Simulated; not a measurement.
A search over several starts for the lowest SCF solution of trans-Ni(NCS)2(en)2 (C₆H₁₆N₆NiS₂) at the given spin, in a small basis.

```yaml
crystal:
  periodic: [false, false, false]
  atoms:
    - {symbol: C, position_ang: [-0.532718, 0.028042, 2.781408]}
    - {symbol: C, position_ang: [-0.069871, 0.565255, -2.773139]}
    - {symbol: C, position_ang: [2.520197, 1.440167, -0.608792]}
    - {symbol: C, position_ang: [1.590159, 2.392984, 0.139436]}
    - {symbol: C, position_ang: [-2.374340, -1.617074, -0.131636]}
    - {symbol: C, position_ang: [-1.402413, -2.544352, 0.595100]}
    - {symbol: N, position_ang: [0.443522, 0.029939, 2.075512]}
    - {symbol: N, position_ang: [-0.046883, -0.418889, -2.078444]}
    - {symbol: N, position_ang: [2.229179, 0.056856, -0.193187]}
    - {symbol: N, position_ang: [0.194673, 2.009629, -0.128896]}
    - {symbol: N, position_ang: [-2.005093, -0.220356, 0.149672]}
    - {symbol: N, position_ang: [-0.027132, -2.231608, 0.168421]}
    - {symbol: Ni, position_ang: [0.119974, -0.118175, -0.000998]}
    - {symbol: S, position_ang: [-1.921298, 0.006602, 3.631757]}
    - {symbol: S, position_ang: [-0.081471, 1.963333, -3.608185]}
    - {symbol: H, position_ang: [2.571007, -0.123272, 0.761375]}
    - {symbol: H, position_ang: [2.661314, -0.618071, -0.834939]}
    - {symbol: H, position_ang: [3.580327, 1.732797, -0.435227]}
    - {symbol: H, position_ang: [2.324197, 1.522625, -1.698576]}
    - {symbol: H, position_ang: [1.760161, 2.300504, 1.232090]}
    - {symbol: H, position_ang: [1.815928, 3.441840, -0.156173]}
    - {symbol: H, position_ang: [-0.080133, 2.315052, -1.083039]}
    - {symbol: H, position_ang: [-0.437534, 2.456392, 0.546450]}
    - {symbol: H, position_ang: [-2.302797, 0.038841, 1.110747]}
    - {symbol: H, position_ang: [-2.467503, 0.414591, -0.512464]}
    - {symbol: H, position_ang: [-3.417180, -1.859227, 0.172275]}
    - {symbol: H, position_ang: [-2.291554, -1.772722, -1.227217]}
    - {symbol: H, position_ang: [-1.475645, -2.362388, 1.687970]}
    - {symbol: H, position_ang: [-1.684008, -3.605845, 0.411727]}
    - {symbol: H, position_ang: [0.147250, -2.561187, -0.791528]}
    - {symbol: H, position_ang: [0.659672, -2.662294, 0.798489]}
basis:
  gaussian: {orbitals: def2-SVP, initial_orbitals: start.molden}
magnetization: {spin_polarized: true, initial_magnetization: 2}
hamiltonian: {xc: pbe0, dispersion: d4}
output: {orbitals: {seedname: orbitals}}
```

The file start.molden holds the orbitals of an earlier run on this structure, at another level or in another basis.

```sh
$ dft run in.yaml --threads 2 --pin off --events-out ev --progress --plain --max-ram 32768MiB --backend cuda --devices 0, --max-vram 18GiB
```

Output, abridged:

```
Functional definition: PBE0
3222 factors; integrals over basis functions are off by at most 1.2e-3 eV
mean field evaluation 1: about -78084.6503 eV, gradient 9.1e0 eV
mean field evaluation 2: about -78085.1889 eV, gradient 5.3e-1 eV
mean field evaluation 4: about -78086.0317 eV, gradient 2.3e-2 eV
mean field evaluation 8: about -78086.0318 eV, gradient 8.9e-5 eV
mean field evaluation 16: about -78082.3594 eV, gradient 2.5e1 eV
mean field evaluation 32: about -78086.0318 eV, gradient 1.8e-2 eV
mean field -78086.03177832 eV, -2869.6087392398 hartree, gradient 3.3e-5 eV, S^2 2.005714; 7 other end points of the search recorded, 0 dependent functions left out
reference -78086.03182433 eV, -2869.6087409308 hartree; 78, 76 occupied and 237, 239 virtual orbitals, 3222 factors
Total energy: -78087.13131740 eV, -2869.6491465557 hartree
```

Run time 24 s (2 threads of AMD EPYC 7R13 on a shared host and a share (18 GiB) of an NVIDIA H100 80GB HBM3), peak host memory 1 GiB.
